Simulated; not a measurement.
Results of a calculation; reference values are marked as such.
Species: the lawrencium ion Lr45+. Configuration: [Kr] 4d10 4f12. Level of theory: non-relativistic Kohn-Sham, LB94 model potential, spin-polarised, spherical densities, point nucleus; open shells are filled with parallel spins first (spin-orbit coupling, left out, can overturn this in heavy ions); relativity is left out, which matters for an element this heavy (a radial shooting solver on a logarithmic mesh with Libxc functionals).

Normalised radial functions P(r) = r R(r), r in bohr:

```
   r/bohr * 4f down (the largest magnitude, 2.05, reaches the edge; | marks zero)
0.0005514 *
0.0007009 *
 0.000891 *
 0.001133 *
  0.00144 *
 0.001845 *
 0.002346 *
 0.002982 *
 0.003791 *
 0.004819 *
 0.006127 *
 0.007788 *
 0.009901 *
  0.01259 *
    0.016 *
  0.02034 *
  0.02607 |*
  0.03314 |*
  0.04212 |  *
  0.05355 |    *
  0.06808 |         *
  0.08654 |                *
     0.11 |                          *
   0.1399 |                                       *
   0.1778 |                                                 *
    0.226 |                                                      *
   0.2896 |                                                 *
   0.3682 |                                    *
   0.4681 |                    *
    0.595 |        *
   0.7564 | *
   0.9616 *
```

4f down: eigenvalue -2358.8 eV, 0 radial nodes, <r> = 0.270 bohr, 90 % of the charge inside 0.407 bohr.

The calculation behind this took 0.26 s on one thread (processor not recorded).
